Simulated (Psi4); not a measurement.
The Psi4 input, for hydrogen peroxide in its planar trans form (C2h), a saddle point for internal rotation and not the twisted ground-state structure:
```
memory 2 GB

molecule mol {
0 1
  O    -0.023120    0.709965   -0.012564
  O     0.023120   -0.709965    0.012564
  H     0.913898    0.942485   -0.032627
  H    -0.913898   -0.942485    0.032627
}

set basis 6-311++g**
set reference rhf
set freeze_core true

energy('mp2')
print_variables()
```

Question: What does this run give for the nuclear repulsion energy, number of basis functions, total energy, MP2 correlation energy?

Answer: 
```yaml
nuclear_repulsion_energy: 37.3135 Eh
number_of_basis_functions: 58
total_energy: -151.2399 Eh
MP2 correlation energy: -0.4174 Eh
```
